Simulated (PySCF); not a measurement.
Mapped SMILES: `[CH2:1]=[C:2]1[CH2:3][C@@H:4]1[AlH2:5]`. Hydrogens are named by the atom that carries them. Ha(C3) is cis to Al5 on the ring; Ha(C1) is cis to C3; Hb(C3) is trans to Al5 on the ring; Hb(C1) is trans to C3.

Geometry: PBE0-D3(BJ)/def2-SVP; GIAO shifts from PySCF, gas phase, non-relativistic, averaged over equivalent atoms.

At PBE0/IGLO-III (254 basis functions, 27 s wall time on 1 thread of an Arm Neoverse V1, shared host):
```tsv
atoms	δ (ppm)
C2	142.4
C1	109.7
C3	10.0
C4	9.7
Al5	179.2
Ha(C1)	5.70
Hb(C1)	5.48
H(Al5)	4.92
Hb(C3)	1.50
Ha(C3)	1.39
H(C4)	1.06
```

References, each an isolated molecule treated in the same way: $^{13}$C (σref 183.78), $^{1}$H (σref 31.37) against TMS; $^{27}$Al (σref 484.90) vs AlH4-.

**Question.** Predict the values at KT2/pcSseg-2 on the same geometry.

**Answer.** 
```csv
atoms,δ at KT2/pcSseg-2,change
C2,132.2,-10.2
C1,104.1,-5.6
C3,11.9,+1.9
C4,14.1,+4.4
Al5,191.5,+12.3
Ha(C1),5.66,-0.04
Hb(C1),5.44,-0.04
H(Al5),5.00,+0.08
Hb(C3),1.63,+0.13
Ha(C3),1.48,+0.09
H(C4),1.38,+0.32
```

δ = σ(ref) − σ, references computed at the same level: $^{13}$C (σ = 182.28 ppm) and $^{1}$H (σ = 31.18 ppm) vs TMS; $^{27}$Al (σ = 492.95 ppm) against AlH4-.

The largest change is at Al5 (aluminium bonded to C, 2 H). Cost: 285 basis functions, 53 s wall time on 1 thread of an Arm Neoverse V1, shared host. The order of the carbon signals changes between the two levels.
